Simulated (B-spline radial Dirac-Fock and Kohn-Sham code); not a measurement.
**Scattering functions of Rf⁶⁹⁺**

System: rutherfordium as Rf⁶⁹⁺ in the configuration [Ar] 3d10 4s2 4p5 (predicted ground configuration).

The run's input, task.json:

```json
{"items": [{
  "Z": 104,
  "q": 69,
  "cfg": [[1, 0, 2], [2, 0, 2], [2, 1, 6], [3, 0, 2], [3, 1, 6], [3, 2, 10], [4, 0, 2], [4, 1, 5]],
  "A": 267,
  "rrms": 5.9532,
  "do": ["scatter"],
  "s": [0.0, 0.05, 0.1, 0.15, 0.2, 0.25, 0.3, 0.35, 0.4, 0.45, 0.5, 0.6, 0.7, 0.8, 0.9, 1.0, 1.1, 1.2, 1.4, 1.6, 1.8, 2.0, 2.5, 3.0, 3.5, 4.0, 5.0, 6.0],
  "pz": [0, 0.1, 0.2, 0.3, 0.4, 0.5, 0.6, 0.8, 1.0, 1.2, 1.4, 1.6, 1.8, 2.0, 2.5, 3.0, 4.0, 5.0, 7.0, 10.0, 15.0, 20.0, 30.0, 40.0, 60.0, 100.0],
  "hv_scatter": [1000, 2000, 5000, 10000, 17479.3, 20000, 30000, 1000000]
}]}
```

Launch: `python xray_run.py task.json out`

Level of theory: relativistic Hartree-Fock (Dirac-Fock) wave functions, averaged over the configuration; a radial B-spline solver. f₀ is the Fourier transform of the spherical electron density, S the Waller-Hartree incoherent function, and s = sin θ/λ. The electron scattering factor follows from the Mott-Bethe formula f_e = 0.023934 Å⁻¹·(Z − f₀)/s².

| s (Å⁻¹) | f₀ | S | f_e (Å) |
| --- | --- | --- | --- |
| 0 | 35.000 | 0.000 | – |
| 0.05 | 34.985 | 0.015 | 660.722 |
| 0.1 | 34.940 | 0.061 | 165.288 |
| 0.15 | 34.866 | 0.137 | 73.541 |
| 0.2 | 34.762 | 0.242 | 41.429 |
| 0.25 | 34.629 | 0.376 | 26.565 |
| 0.3 | 34.468 | 0.537 | 18.491 |
| 0.35 | 34.280 | 0.723 | 13.622 |
| 0.4 | 34.065 | 0.935 | 10.461 |
| 0.45 | 33.824 | 1.168 | 8.294 |
| 0.5 | 33.559 | 1.423 | 6.744 |
| 0.6 | 32.959 | 1.988 | 4.723 |
| 0.7 | 32.276 | 2.613 | 3.503 |
| 0.8 | 31.521 | 3.283 | 2.710 |
| 0.9 | 30.707 | 3.984 | 2.166 |
| 1 | 29.844 | 4.704 | 1.775 |
| 1.1 | 28.946 | 5.433 | 1.485 |
| 1.2 | 28.023 | 6.161 | 1.263 |
| 1.4 | 26.150 | 7.592 | 0.951 |
| 1.6 | 24.301 | 8.968 | 0.745 |
| 1.8 | 22.534 | 10.274 | 0.602 |
| 2 | 20.886 | 11.502 | 0.497 |
| 2.5 | 17.373 | 14.210 | 0.332 |
| 3 | 14.641 | 16.433 | 0.238 |
| 3.5 | 12.457 | 18.304 | 0.179 |
| 4 | 10.641 | 19.961 | 0.140 |
| 5 | 7.896 | 22.834 | 0.092 |
| 6 | 6.225 | 25.176 | 0.065 |

f₀ starts at the number of electrons, 35, and has fallen to half at s ≈ 2.48 Å⁻¹. The sum of ⟨r²⟩ over the electrons is 0.8134 bohr². For an ion f_e diverges as s goes to zero, because of the net charge.

Values without a named source are computed, but for edge energies of neutral atoms, which are taken from tables.
